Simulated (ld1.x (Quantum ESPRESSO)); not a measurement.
iron: PAW pseudisation with PW91, scalar-relativistic reference atom.

Fe, PAW, made with ld1.x (Quantum ESPRESSO) 7.5 (PW91, scalar-relativistic). Core [Ar], reference 3d6 4s1 4p1. Waves: 4s (bound): rcut 1.80, rcutus 2.20 bohr; 4s channel at 2.1 Ry: rcut 1.80, rcutus 2.20 bohr; 4p (bound): rcut 2.05, rcutus 2.75 bohr; 4p channel at 2.3 Ry: rcut 2.05, rcutus 2.75 bohr; 3d (bound): rcut 1.55, rcutus 1.65 bohr; 3d channel at 2.25 Ry: rcut 1.55, rcutus 1.65 bohr. Local part: all-electron potential smoothed inside 2.35 bohr (lloc = -1). Core correction: Bessel-smoothed model core inside 1.45 bohr. Augmentation charge: BESSEL, radius 1.65 bohr.

All-electron outer shells of the reference configuration (PW91, scalar-relativistic, ld1.x):

```csv
shell,level (eV),outermost node (bohr),outermost maximum (bohr)
3s,-95.75,0.33,0.70
3p,-61.83,0.30,0.72
3d,-9.26,–,0.71
4s,-6.42,1.00,2.35
4p,-2.15,1.10,3.17
```

What the tests gave:

| Quantity | Value |
| --- | --- |
| Cutoffs needed | 40 Ry and 70 Ry (the cutoffs (Ry, on a coarse ladder) from which the occupation-weighted sum of valence levels, in a spherical-Bessel basis at the reference potential, stays within 10 and 1 mRy of its value at 400 Ry) |
| Ghost test | no extra level below or beside the all-electron valence levels (s, p, d, f tested) (spherical-Bessel basis up to 400 Ry, 20 bohr box) |
| Configuration tests | 1 of 7 tests not solved or not reliable; not counted: 3d5 4s0 4p0 (solver errors, printed error -315 eV) |
| Lowest eigenvalue of the overlap operator | 0.17 (d channel) |

Generation and tests took about 11 s on one core of a shared server CPU.
